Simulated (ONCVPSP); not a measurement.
## Before and after: ONCV potential for neptunium

neptunium (Np), optimised norm-conserving Vanderbilt (ONCV), made with ONCVPSP 4.0.1 (LDA (Perdew-Wang 92), scalar-relativistic). Core [Xe] 4f14 5d10, reference 5f4 6s2 6p6 6d1 7s2. Waves: 6s+7s: rc 2.05 bohr, ncon 4, nbas 7, qcut 4.9 1/bohr, 2 projectors; 6p: rc 2.90 bohr, ncon 5, nbas 8, qcut 6 1/bohr, 2 projectors, debl 3.8 Ha; 6d: rc 3.55 bohr, ncon 3, nbas 8, qcut 4.7 1/bohr, 2 projectors, debl 3.9 Ha; 5f: rc 1.45 bohr, ncon 4, nbas 9, qcut 12.9 1/bohr, 2 projectors, debl 3.3 Ha. Local part: polynomial inside 1.20 bohr (lpopt 5, dvloc0 0 Ha). Core correction: Teter function, fcfact 4.5, rcfact 1.05.

Change: s: qcut 3.6; p: qcut 4.4; d: qcut 3.5; f: qcut 9.5.

Cutoffs: the cutoffs (Ha) at which the residual kinetic energy of the hardest occupied pseudo-wave falls to 1 and 0.1 mHa per electron; they do not see the model core or the augmentation charge, which bear on the density cutoff. Errors are all-electron minus pseudo energies relative to the spin-unpolarised reference configuration.

Q: What does the change do?

A: The potential gets neither clearly harder nor softer (56 Ha and 64 Ha → 42 Ha and 81 Ha); both files keep a bound ghost (s); of the 3 tests that both files solve, the error grows in 2 and shrinks in 0 by more than 15 % and 0.3 meV (median size 10.1 → 17.0 meV).

| quantity | base | changed |
| --- | --- | --- |
| cutoff, loose | 56 Ha | 42 Ha |
| cutoff, tight | 64 Ha | 81 Ha |
| loose cutoff by channel | s 11 Ha, p 10 Ha, d 5.1 Ha, f 56 Ha | s 25 Ha, p 4.9 Ha, d 4.3 Ha, f 42 Ha |
| bound ghosts | s | s |
| GHOST(+) flags under 300 eV | p at 23.0 eV, d at 110.8 eV | p at 22.5 eV, d at 140.6 eV |
| tests with a reliable result | 3 of 4 | 3 of 4 |
| error for 5f4 6s2 6p6 6d1 7s1, meV [ΔE 7.04 eV] | -3.9 | -5.1 |
| error for 5f4 6s2 6p6 6d1 7s0, meV [ΔE 19.59 eV] | -10 | -17 |
| error for 5f5 6s2 6p6 6d0 7s1, meV [ΔE 5.54 eV] | -67 | -59 |
| s: phases at 2.08 bohr within 0.05 rad from the reference energy up to (Ha; the scan ends near 5) | to the end of the scan | to the end of the scan |
| p: phases at 2.95 bohr within 0.05 rad from the reference energy up to (Ha; the scan ends near 5) | 0.3 | 0.2 |
| d: phases at 3.61 bohr within 0.05 rad from the reference energy up to (Ha; the scan ends near 5) | n/a | 0.6 |
| f: phases at 1.47 bohr within 0.05 rad from the reference energy up to (Ha; the scan ends near 5) | to the end of the scan | to the end of the scan |
| rms error of d²Exc/dni dnj with the model core, mHa | 3.32 | 3.29 |

 A true bound ghost makes a file unfit for plane-wave use even where its test errors are small: the radial tests pick states by their node count and pass the ghost by.

The phases are scanned on a grid, which can step over a narrow ghost, so a range of agreement may be shorter than given.

Of two timed runs behind this, the shorter needed 6.7 s of wall time and the longer 6.8 s, on one thread (processor not recorded).
